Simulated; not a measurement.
Kinetic energies: the exact non-interacting value of the Kohn-Sham orbitals and orbital-free approximations, as 100 (|E| - |E exact|)/|E exact|, negative where the magnitude is too small. Species: Ba [Xe] 6s2; Mg [Ne] 3s2; Ce4+ [Xe]; Tc [Kr] 4d5 5s2; Cd2+ [Kr] 4d10. Method: non-relativistic Kohn-Sham, PBE, spin-polarised, spherical densities, point nucleus; computed with a radial shooting solver on a logarithmic mesh with Libxc functionals. Every spin shell is full or empty, so the densities are truly spherical. Functionals are evaluated on that one density, not self-consistently.

| functional | Ba | Mg | Ce4+ | Tc | Cd2+ |
|---|---|---|---|---|---|
| exact (hartree) | 7883.04 | 199.594 | 8563.65 | 4204.49 | 5463.91 |
| Thomas-Fermi | -5.15 | -7.92 | -5.12 | -5.53 | -5.35 |
| von Weizsacker | -59.95 | -33.74 | -60.37 | -56.30 | -57.88 |
| TF + vW | +34.90 | +58.34 | +34.50 | +38.17 | +36.77 |
| TF + vW/9 | -0.70 | -0.56 | -0.72 | -0.67 | -0.67 |
| TF + vW/5 | +2.86 | +5.33 | +2.80 | +3.21 | +3.07 |
| LC94 | +0.04 | +0.07 | +0.01 | +0.08 | +0.08 |
| APBEK | +0.08 | +0.21 | +0.06 | +0.14 | +0.13 |
| Perdew 92 | -0.69 | -0.55 | -0.71 | -0.66 | -0.66 |
| Thakkar | -0.64 | -0.03 | -0.67 | -0.51 | -0.55 |
| PG1 | +14.37 | +27.85 | +14.17 | +16.04 | +15.34 |
| DePristo-Kress | -0.14 | -0.12 | -0.17 | -0.06 | -0.08 |

Cost: 5 timed runs behind this took 0.2 to 0.36 s of wall time each (median 0.3 s), on one thread (processor not recorded).
